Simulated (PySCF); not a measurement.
The aim was a calculation of HS (SMILES [SH]), doublet, at a GFN2-xTB geometry with PySCF with PBE/6-31+G*.

The PySCF input:
```python
from pyscf import gto, scf, dft

mol = gto.M(
    atom='''
S    -0.000000   -0.000000   -0.078263
H     0.000000    0.000000    1.252213
''',
    basis='6-31+g*',
    charge=0,
    spin=1,
    verbose=4,
)

mf = dft.UKS(mol)
mf.xc = ',pbe'
mf.kernel()
```

The log (banner, timings and long lists left out):

```
cycle= 29 E= -373.707954486357  delta_E= 0.000397  |g|= 0.0723  |ddm|= 0.0518

cycle= 30 E= -373.708065605395  delta_E= -0.000111  |g|= 0.0714  |ddm|= 0.162

cycle= 31 E= -373.707934663625  delta_E= 0.000131  |g|= 0.0725  |ddm|= 0.0217

cycle= 32 E= -373.708334157358  delta_E= -0.000399  |g|= 0.0691  |ddm|= 0.0737

cycle= 33 E= -373.708795918248  delta_E= -0.000462  |g|= 0.0649  |ddm|= 0.685

cycle= 34 E= -373.70540176533  delta_E= 0.00339  |g|= 0.0912  |ddm|= 0.502

cycle= 35 E= -373.707465877038  delta_E= -0.00206  |g|= 0.0763  |ddm|= 0.0578

cycle= 36 E= -373.708347946744  delta_E= -0.000882  |g|= 0.0689  |ddm|= 0.0243

cycle= 37 E= -373.708453276052  delta_E= -0.000105  |g|= 0.068  |ddm|= 0.0398

cycle= 38 E= -373.70981452592  delta_E= -0.00136  |g|= 0.0547  |ddm|= 0.842

cycle= 39 E= -373.709832874963  delta_E= -1.83e-05  |g|= 0.0544  |ddm|= 0.46

cycle= 40 E= -373.709516458849  delta_E= 0.000316  |g|= 0.0578  |ddm|= 0.812

cycle= 41 E= -373.706952842788  delta_E= 0.00256  |g|= 0.0803  |ddm|= 0.777

cycle= 42 E= -373.709449030876  delta_E= -0.0025  |g|= 0.0585  |ddm|= 0.817

cycle= 43 E= -373.709899198051  delta_E= -0.00045  |g|= 0.0537  |ddm|= 0.0443

cycle= 44 E= -373.709494708546  delta_E= 0.000404  |g|= 0.058  |ddm|= 0.297

cycle= 45 E= -373.710485895157  delta_E= -0.000991  |g|= 0.0467  |ddm|= 0.255

cycle= 46 E= -373.709434628778  delta_E= 0.00105  |g|= 0.0586  |ddm|= 0.795

cycle= 47 E= -373.708519288059  delta_E= 0.000915  |g|= 0.0674  |ddm|= 0.28

cycle= 48 E= -373.706700930888  delta_E= 0.00182  |g|= 0.0821  |ddm|= 0.0741

cycle= 49 E= -373.707578330594  delta_E= -0.000877  |g|= 0.0754  |ddm|= 0.0187

cycle= 50 E= -373.71006311045  delta_E= -0.00248  |g|= 0.0518  |ddm|= 0.657
SCF not converged.
SCF energy = -373.71006311045 after 50 cycles  <S^2> = 0.75025389  2S+1 = 2.0002539
```

Task: Find the mistake and give the fix.

Result: A comma was put ahead of the name, which keeps the correlation part alone. The run doesn't converge: `SCF not converged.`. Mend: 'pbe'.
```diff
 mf = dft.UKS(mol)
-mf.xc = ',pbe'
+mf.xc = 'pbe'
 mf.kernel()
```
The mended run converges to -398.54112 Eh.
